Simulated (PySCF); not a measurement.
C4H9NO (SMILES CC(=O)N(C)C), singlet, geometry from GFN2-xTB. Base run: PySCF with PBE/STO-3G.

The PySCF input:
```python
from pyscf import gto, scf, dft

mol = gto.Mole()
mol.atom = '''
    C    -1.67732196   -0.50074772   -0.65125544
    N    -0.57422778   -0.00792134    0.14175086
    C    -0.86869143    0.33280828    1.51208061
    C     0.67424499   -0.00386145   -0.38905005
    C     1.78455202    0.44966916    0.53412904
    O     0.88585823   -0.33651426   -1.53961564
    H    -2.44944444    0.26546260   -0.74932265
    H    -1.29193779   -0.75297076   -1.63723256
    H    -2.11223673   -1.39244003   -0.19336541
    H    -0.34513720    1.23939610    1.81400081
    H    -0.59346284   -0.47578459    2.19769932
    H    -1.93881019    0.51078421    1.60496050
    H     2.72960926    0.32720761    0.01256754
    H     1.66052237    1.49927813    0.79283406
    H     1.79692460   -0.14057928    1.44710246
'''
mol.basis = 'sto-3g'
mol.verbose = 4
mol.build()

mf = dft.RKS(mol)
mf.xc = 'pbe'
mf.kernel()
mo_i, mo_e, stable_i, stable_e = mf.stability(internal=True, external=True, return_status=True, nroots=6, tol=1e-6)
print('internally stable:', stable_i, ' externally stable:', stable_e)
if not stable_e:
    umf = mf.to_uhf() if not hasattr(mf, 'xc') else mf.to_uks()
    umf.scf_summary = {}
    umf.kernel(umf.make_rdm1(mo_e, umf.mo_occ))
mf.analyze()
```

The bond that is stretched is that between atoms 9 and 1. A test that says stable can miss a lower solution.

Variants of this job, named by their change:

```json
[
 {"change": "base", "ΔE vs base (eV)": "0.00", "<S^2>": "0.000", "HOMO-LUMO gap (eV)": "4.94", "stability test says": "stable", "outcome": "converged"},
 {"change": "bond × 1.25", "ΔE vs base (eV)": "0.77", "<S^2>": "0.000", "HOMO-LUMO gap (eV)": "4.86", "stability test says": "stable", "outcome": "converged"},
 {"change": "bond × 1.5", "ΔE vs base (eV)": "2.26", "<S^2>": "0.000", "HOMO-LUMO gap (eV)": "4.20", "stability test says": "stable", "outcome": "converged"},
 {"change": "bond × 1.8", "ΔE vs base (eV)": "3.93", "<S^2>": "0.000", "HOMO-LUMO gap (eV)": "2.80", "stability test says": "stable", "outcome": "converged"},
 {"change": "bond × 2.2", "ΔE vs base (eV)": "-", "<S^2>": "-", "HOMO-LUMO gap (eV)": "-", "stability test says": "-", "outcome": "not converged"},
 {"change": "bond × 3.0", "ΔE vs base (eV)": "7.07", "<S^2>": "0.000", "HOMO-LUMO gap (eV)": "0.45", "stability test says": "external instability", "outcome": "converged"}
]
```

Where a bond breaks into two radicals, a solution with restricted orbitals usually stops being the lowest and lies too high; an unrestricted one lies lower at the price of spin contamination, which <S^2> shows.
